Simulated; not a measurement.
Reactions of C2H7ClSi2, SMILES `C=C(Cl)[SiH2][SiH3]`.

Gas-phase electronic energies from the program, PBE0-D4/def2-TZVP geometries. CBS: MP2 limit from def2 TZ/QZ plus the TZ coupled-cluster correction, frozen cores. This one scheme is used for every species. DFT in def2-TZVPP. For Br outer-core shells are correlated without core-valence functions, which leaves a few kJ/mol of doubt a bond. Scalar relativity is left out up to krypton. One conformer a species, not always the lowest. Close contacts that the SMILES don't draw, and that count in the energies: Al···F 2.03 Å in `N[SiH](F)[CH2][AlH2]`; Al···Cl 2.59 Å in `C=C(Cl)[SiH2][AlH2]`.

```csv
reaction,CCSD(T)/CBS(def2) (kcal/mol)
`C=C(Cl)[SiH2][SiH3]` + BH₃ → `BC(=C)[SiH2][SiH3]` + HCl,-19.4
`C=C(Cl)[SiH2][SiH3]` + `O[SiH2]SS` → `C=C(Cl)[SiH2]S` + `O[SiH2]S[SiH3]`,-38.7
`C=C(Cl)[SiH2][SiH3]` + `N[SiH](O)O` → `O[SiH](O)[SiH2][SiH3]` + `C=C(N)Cl`,29.5
`C=C(Cl)[SiH2][SiH3]` + `[CH3][AlH][BH]S` → `[SiH3][SiH2]BS` + `C=[C](Cl)[AlH][CH3]`,-8.2
`C=C(Cl)[SiH2][SiH3]` + CH₃NH₂ → `CN[SiH2][SiH3]` + `C=CCl`,-8.2
`C=C(Cl)[SiH2][SiH3]` + `N[SiH](F)[CH2][AlH2]` → `N[SiH](F)C[SiH3]` + `C=C(Cl)[SiH2][AlH2]`,?
`C=C(Cl)[SiH2][SiH3]` + `CO[SiH2]N` → `N[SiH2]O[SiH2][SiH3]` + `C=C(C)Cl`,?
`C=C(Cl)[SiH2][SiH3]` + HBr → `[SiH3][SiH2]Br` + `C=CCl`,-21.1
`C=C(Cl)[SiH2][SiH3]` + `CCC(C)F` → `CC(F)[SiH2][SiH3]` + `C=C(Cl)CC`,?
`C=C(Cl)[SiH2][SiH3]` + `CCCl` → `[SiH3][SiH2]Cl` + `C=C(Cl)CC`,-29.5
```

**Question.** Fill in the missing values. (An estimate is asked.)

**Answer.** Computed: `C=C(Cl)[SiH2][SiH3]` + `N[SiH](F)[CH2][AlH2]` → `N[SiH](F)C[SiH3]` + `C=C(Cl)[SiH2][AlH2]`: +4.3 kcal/mol; `C=C(Cl)[SiH2][SiH3]` + `CO[SiH2]N` → `N[SiH2]O[SiH2][SiH3]` + `C=C(C)Cl`: -40.9 kcal/mol; `C=C(Cl)[SiH2][SiH3]` + `CCC(C)F` → `CC(F)[SiH2][SiH3]` + `C=C(Cl)CC`: +6.6 kcal/mol.

Largest T1 diagnostic: 0.016, for `[SiH3][SiH2]BS`.

Wall-clock times of runs on species here (2 to 14 atoms): PBE0-D4/def2-TZVPP single point (29 runs), 0.2 to 6 s each on 2 to 4 threads, plus one NVIDIA H100 GPU for one of the runs; PBE0-D4/def2-TZVP vibrational analysis (17 runs), 1.5 s to 3.2 min each on 2 to 4 threads. They ran on various AMD EPYC, Arm Neoverse and Intel Xeon processors (where recorded). Some hosts and some GPUs were shared with other jobs. The program was a development build.
